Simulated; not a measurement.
Reactions of CH₃FOZn (`O[CH2][Zn][F]`).

Program: an electronic-structure code. Geometries: PBE0-D4/def2-TZVP. ΔE: electronic, gas phase. CBS: MP2 limit from def2 TZ/QZ plus the TZ coupled-cluster correction, frozen cores. This one scheme is used for every species. Scalar relativity is left out up to krypton. One conformer a species, not always the lowest.

```json
{"reaction": "`O[CH2][Zn][F]` + `CCO` → `CC(O)CO` + `[F][ZnH]`", "HF/CBS(def2) (eV)": "-0.45", "CCSD(T)/CBS(def2) (eV)": "-0.36"}
{"reaction": "`O[CH2][Zn][F]` + HCl → `[F][Zn][Cl]` + CH₃OH", "HF/CBS(def2) (eV)": "-2.09", "CCSD(T)/CBS(def2) (eV)": "-1.63"}
{"reaction": "`O[CH2][Zn][F]` + CH₃SH → `C[S][Zn][F]` + CH₃OH", "HF/CBS(def2) (eV)": "-1.38", "CCSD(T)/CBS(def2) (eV)": "-1.18"}
{"reaction": "`O[CH2][Zn][F]` + H₂S → `OCS` + `[F][ZnH]`", "HF/CBS(def2) (eV)": "-0.06", "CCSD(T)/CBS(def2) (eV)": "0.09"}
{"reaction": "`O[CH2][Zn][F]` + `CCC` → `C[CH](C)[Zn][F]` + CH₃OH", "HF/CBS(def2) (eV)": "0.02", "CCSD(T)/CBS(def2) (eV)": "-0.05"}
{"reaction": "`O[CH2][Zn][F]` + HCl → `[F][Zn][CH2]Cl` + H₂O", "HF/CBS(def2) (eV)": "-0.46", "CCSD(T)/CBS(def2) (eV)": "-0.52"}
```

Largest T1 diagnostic: 0.018, for `[F][ZnH]`.

Wall times of runs on species here (2 to 13 atoms): PBE0-D4/def2-TZVP relaxation (15 runs), 0.6 to 31 s each; PBE0-D4/def2-TZVP vibrational analysis (15 runs), 0.8 s to 2.6 min each. They ran on 2 to 8 threads of various AMD EPYC, Arm Neoverse and Intel Xeon processors (where recorded). Some hosts were shared, and the program was a development build.
